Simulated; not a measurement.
`[SiH3][SiH]1CS1` + NH₃ → `N[SiH]1CS1` + SiH₄  (cleavage of the Si–Si bond)

Computed with an electronic-structure code on PBE0-D4/def2-TZVP structures; ΔE is electronic, products minus reactants. CBS: MP2 limit from def2 TZ/QZ plus the TZ coupled-cluster correction, frozen cores. This one scheme is used for every species. Functionals use def2-TZVPP. One conformer a species, not always the lowest.

```tsv
level	ΔE (kJ/mol)	difference from CCSD(T)/CBS
PBE-D4	-35.0	16.7
B97M-V	-48.9	2.8
BHLYP-D4	-59.8	-8.1
ωB97X-V	-54.3	-2.6
PBE0	-42.9	8.8
BHLYP	-64.7	-13.0
LC-ωPBE	-53.0	-1.3
MP2/def2-SVP	-57.4	-5.7
MP2/def2-TZVPP	-57.9	-6.2
HF/def2-QZVPP	-75.2	-23.5
CCSD(T)/CBS	-51.7	0
```

Largest T1 diagnostic among the species: 0.013.

Leaving LDA and LC-ωPBE aside and taking each functional with its dispersion term where it has one, the values, not all of them listed here, spread over 26.2 kJ/mol, from CAM-B3LYP-D4 to PBE-D4. LDA lies −6.5 kJ/mol from PBE without D4. From BLYP to BHLYP (50 % exact exchange), in def2-TZVPP and without D4, ΔE moves by −12.4 kJ/mol.

CCSD(T)/CBS has its own doubt, a few kJ/mol and more with outer-core shells, so smaller differences from it don't rank the levels.

Wall times of runs on species here (4 to 10 atoms): CCSD(T)/def2-SVP single point (4 runs), 0.15 to 3.1 s each; PBE0-D4/def2-TZVP vibrational analysis (4 runs), 7.5 s to 2.7 min each. They ran on 2 threads of various AMD EPYC, Arm Neoverse and Intel Xeon processors (where recorded). Some hosts were shared, so the times are rough. The program was a development build.
